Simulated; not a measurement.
Values are calculated unless marked as measured or tabulated.
Cm2+, 94 electrons, occupied as [Hg] 5f9 6p5 (not the ground configuration). Code: a radial shooting solver on a logarithmic mesh with Libxc functionals. Model: Dirac Kohn-Sham, LDA (Slater exchange, Perdew-Wang correlation), spin-unpolarised, spherical densities, point nucleus; open shells fill j = l - 1/2 first.

Spin-orbit splittings of the eigenvalues, e(l+1/2) - e(l-1/2), with zeta = 2 splitting/(2l+1) and mean radii in bohr:

| shell | occ. | splitting (eV) | zeta (eV) | <r> j=l-1/2 | <r> j=l+1/2 |
|---|---|---|---|---|---|
| 2p | 6 | 4740 | 3160 | 0.04254 | 0.05334 |
| 3p | 6 | 1104 | 736.3 | 0.1292 | 0.1486 |
| 3d | 10 | 218.4 | 87.36 | 0.1278 | 0.1334 |
| 4p | 6 | 294.4 | 196.2 | 0.2962 | 0.3340 |
| 4d | 10 | 53.27 | 21.31 | 0.3289 | 0.3399 |
| 4f | 14 | 14.38 | 4.110 | 0.3251 | 0.3305 |
| 5p | 6 | 73.59 | 49.06 | 0.6352 | 0.7162 |
| 5d | 10 | 10.89 | 4.355 | 0.7931 | 0.8218 |
| 5f | 9 | 1.253 | 0.3580 | 1.291 | 1.342 |
| 6p | 5 | 11.23 | 7.485 | 1.530 | 1.792 |
| 6d | 0 | 0.7028 | 0.2811 | 2.663 | 2.784 |

Cost: the calculation behind this needed 0.23 s (wall time) on one thread (processor not recorded).
